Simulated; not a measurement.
`OC(O)O` and `BSC(O)O` differ in one atom or group.

PBE0-D4/def2-TZVP geometries, multiplicity 1. Each molecule was computed in one conformer, which needn't be the lowest.

```
                               property  `OC(O)O`
HOMO–LUMO gap (ωB97M-V/def2-TZVPP) / eV     13.57
  HOMO–LUMO gap (B3LYP/def2-TZVPP) / eV      9.05
  HOMO energy (ωB97M-V/def2-TZVPP) / eV    -11.11
    LUMO energy (B3LYP/def2-TZVPP) / eV      0.63
   HOMO–LUMO gap (PBE0/def2-TZVPP) / eV      9.70
    HOMO energy (B3LYP/def2-TZVPP) / eV     -8.42
```

Problem. Give the same properties after the change, and the shifts. (Estimate.)

Solution. Computed: 
```json
{"property": "HOMO–LUMO gap (ωB97M-V/def2-TZVPP) / eV", "`BSC(O)O`": "10.93", "shift": "-2.64"}
{"property": "HOMO–LUMO gap (B3LYP/def2-TZVPP) / eV", "`BSC(O)O`": "6.37", "shift": "-2.68"}
{"property": "HOMO energy (ωB97M-V/def2-TZVPP) / eV", "`BSC(O)O`": "-10.29", "shift": "0.82"}
{"property": "LUMO energy (B3LYP/def2-TZVPP) / eV", "`BSC(O)O`": "-1.49", "shift": "-2.12"}
{"property": "HOMO–LUMO gap (PBE0/def2-TZVPP) / eV", "`BSC(O)O`": "6.79", "shift": "-2.91"}
{"property": "HOMO energy (B3LYP/def2-TZVPP) / eV", "`BSC(O)O`": "-7.86", "shift": "0.56"}
```

With PBE0 the HOMO rises by 0.56 eV and the LUMO falls by 2.34 eV, so the gap narrows by about 2.90 eV. PBE moves the HOMO by 0.21 eV and ωB97M-V by 0.82 eV.

B3LYP here is the variant with VWN-RPA as its local correlation; programs differ in this.

Positive LUMOs are unbound, so they and the gaps depend on the basis.

Wall-clock times of runs on species here (8 to 10 atoms): PBE0-D4/def2-TZVPP single point (2 runs), 1.9 to 2.6 s each on 2 to 4 threads; B97M-V/def2-TZVPP single point, 6.5 s on 2 threads; wB97M-V/def2-TZVPP single point (2 runs), 7 to 9.5 s each on 2 to 4 threads; PBE0-D4/def2-TZVP relaxation (2 runs), 13 to 33 s each on 2 to 4 threads; PBE0-D4/def2-TZVP vibrational analysis, 61 s on 2 threads. They ran on Arm Neoverse V1 or Arm Neoverse V2. The hosts were shared, and the program was a development build.
